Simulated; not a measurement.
A set of 12 reactions (ligand exchange), with CCSD(T)/CBS values in kJ/mol:

```json
{"reaction": "`CSB(Cl)Cl` + CH₃OH → `COB(Cl)Cl` + CH₃SH", "ΔE": "-55.1"}
{"reaction": "`[NH2][GeH2][O][SiH](N)F` + `N[SiH](O)F` → `N[Si@@H](F)O[Si@@H](N)F` + `[NH2][GeH2][OH]`", "ΔE": "13.0"}
{"reaction": "`C[O][AlH][Cl]` + `OBS` → `SB[O][AlH][Cl]` + CH₃OH", "ΔE": "-5.4"}
{"reaction": "`BC([SiH3])=S` + `[SiH3][SiH2]N[SiH2]Cl` → `BN([SiH2][SiH3])[SiH2]Cl` + `[SiH3]C=S`", "ΔE": "-77.9"}
{"reaction": "`C=C[Si](C)(N)O` + NH₃ → `C=C[Si](N)(N)O` + CH₄", "ΔE": "-73.6"}
{"reaction": "`N=C(O)C[SiH2]Cl` + `BN` → `BN[SiH2]Cl` + `CC(=N)O`", "ΔE": "-50.7"}
{"reaction": "`[F][In]([F])[SH]` + `O[SiH3]` → `[F][In]([F])[O][SiH3]` + H₂S", "ΔE": "58.3"}
{"reaction": "`[SiH3][SiH2]BCl` + `C=C[SiH2]O` → `C=C[SiH2]O[SiH3]` + `[SiH3]BCl`", "ΔE": "-96.2"}
{"reaction": "`N=C(S)N[SiH2]F` + `S[SiH2]Cl` → `F[SiH2]S[SiH2]Cl` + `N=C(N)S`", "ΔE": "0.1"}
{"reaction": "`C[O][GaH2]` + `O[SiH3]` → `[SiH3][O][GaH2]` + CH₃OH", "ΔE": "-18.1"}
{"reaction": "`F/C=N/[SiH3]` + `[OH][SnH3]` → `[SiH3][O][SnH3]` + `N=CF`", "ΔE": "-59.8"}
{"reaction": "`CC(C)B(O)O` + `FC(F)(F)S` → `OB(O)SC(F)(F)F` + `CCC`", "ΔE": "-60.8"}
```

Isolated molecules relaxed with PBE0-D4/def2-TZVP; ΔE leaves out vibrations. CCSD(T)/CBS adds triple-zeta CCSD(T) − MP2 to the extrapolated MP2 energy (def2 sets, frozen cores). This one scheme is used for every species. DFT in def2-TZVPP. B3LYP here is the variant with VWN-RPA as its local correlation; programs differ in this. Elements past krypton have def2 core potentials. For Ga, Ge, In, Sn outer-core shells are correlated without core-valence functions, which leaves a few kJ/mol of doubt a bond. Scalar relativity is left out up to krypton. One conformer a species, not always the lowest. Close contacts that the SMILES don't draw, and that count in the energies: S···B 2.10 Å in `BC([SiH3])=S`.

Task: Give the mean, mean absolute and largest difference (level minus CCSD(T)/CBS, kJ/mol) for: PBE-D4, r2SCAN-D4, B3LYP-D4, ωB97X-V, B2PLYP, PBE, r2SCAN, PBE0, B3LYP, SCS-MP2/def2-TZVPP, CCSD(T)/def2-TZVPP, SCS-MP2/def2-QZVPP, MP2/CBS(def2), CCSD/CBS(def2). (Best estimate.)

Result: The calculation gave: 
```
             level  mean  mean absolute  largest
            PBE-D4   8.2           10.9     28.6
         r2SCAN-D4   3.5            5.8     18.8
          B3LYP-D4   0.0            2.3      6.6
           ωB97X-V   0.3            1.8     -4.9
            B2PLYP  -0.7            2.8     -6.0
               PBE   8.0           10.7     29.2
            r2SCAN   3.4            5.9     19.5
              PBE0   4.9            7.1     19.7
             B3LYP  -0.3            3.8     -9.3
SCS-MP2/def2-TZVPP  -2.2            3.4    -11.8
CCSD(T)/def2-TZVPP   0.1            1.6      3.8
SCS-MP2/def2-QZVPP  -2.6            3.1    -12.8
     MP2/CBS(def2)   0.5            2.6      6.4
    CCSD/CBS(def2)  -1.8            2.3     -5.3
```

The largest T1 diagnostic in the set is 0.020, for `BC([SiH3])=S` (customary mark 0.02).

CCSD(T)/CBS is a level of theory with its own doubt, and the functionals carry their triple-zeta basis error, so these figures describe this set and don't rank the functionals.

Wall times of runs on species here (3 to 15 atoms): PBE-D4/def2-TZVPP single point (45 runs), 0.2 to 18 s each on 2 to 4 threads, plus one NVIDIA H100 GPU for 7 of the runs; B3LYP-D4/def2-TZVPP single point (45 runs), 0.25 to 28 s each on 2 to 4 threads, plus one NVIDIA H100 GPU for 7 of the runs; wB97X-V/def2-TZVPP single point (45 runs), 0.45 to 36 s each on 2 to 4 threads, plus one NVIDIA H100 GPU for 7 of the runs; MP2/def2-QZVPP single point (35 runs), 3.5 to 43 s each on 2 to 4 threads, plus one NVIDIA H100 GPU for 9 of the runs; CCSD(T)/def2-TZVPP single point (45 runs), 0.3 s to 8.8 min each on 2 to 4 threads, plus one NVIDIA H100 GPU for 11 of the runs; PBE0-D4/def2-TZVP vibrational analysis (35 runs), 1.7 s to 6.3 min each on 2 to 4 threads. They ran on various AMD EPYC, Arm Neoverse and Intel Xeon processors (where recorded). Some hosts and some GPUs were shared, and the program was a development build.
